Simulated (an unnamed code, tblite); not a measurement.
Cost and result up the ladder for Al(py)Cl3 (C5H5AlCl3N) (15 atoms). Total charge 0; singlet. Geometry: PBE-D4/def2-SVP.

```csv
atom,x (Å),y (Å),z (Å)
Al1,-2.2533,-0.8341,-0.8502
N2,-0.4958,-0.1225,-0.1758
C3,-0.2609,-0.0313,1.1536
C4,0.9806,0.3694,1.6528
C5,2.0043,0.6880,0.7487
C6,1.7487,0.6017,-0.6277
C7,0.4827,0.1949,-1.0550
H8,-1.1149,-0.2802,1.8032
H9,1.1343,0.4315,2.7390
H10,2.9926,1.0057,1.1138
H11,2.5186,0.8503,-1.3713
H12,0.2062,0.1242,-2.1185
Cl13,-3.5961,-0.2715,0.7179
Cl14,-1.8841,-2.9268,-1.0197
Cl15,-2.4629,0.2006,-2.7107
```

The unnamed code on 2 threads of AMD EPYC 7R13 on a shared host and a share (18 GiB) of an NVIDIA H100 80GB HBM3; xTB runs through tblite. Times are rough, summed over both states, and most runs start from the orbitals of an earlier one. r2SCAN0-D4/def2-TZVP serves as the yardstick here, not as an exact answer. The other state is a doublet.

The xTB rows come from tblite. HOMO above LUMO, or a gap near zero within one spin, warns that the state may not be the lowest or that an electron is smeared out.

Raw xTB energies of ions are shifted by several eV.

```csv
level,functions,wall time,vertical IE (eV),difference from r2SCAN0-D4/def2-TZVP (eV),remarks
GFN2-xTB,65,–,13.55,3.30,–
GFN1-xTB,70,–,14.62,4.37,–
PBE0-D4/def2-TZVP,364,13 s,10.09,-0.16,–
PBE-D4/def2-TZVP (with forces),364,14 s,9.48,-0.78,gap within one spin near zero (+1 doublet)
r2SCAN0-D4/def2-TZVP (with forces),364,22 s,10.25,0.00,–
```
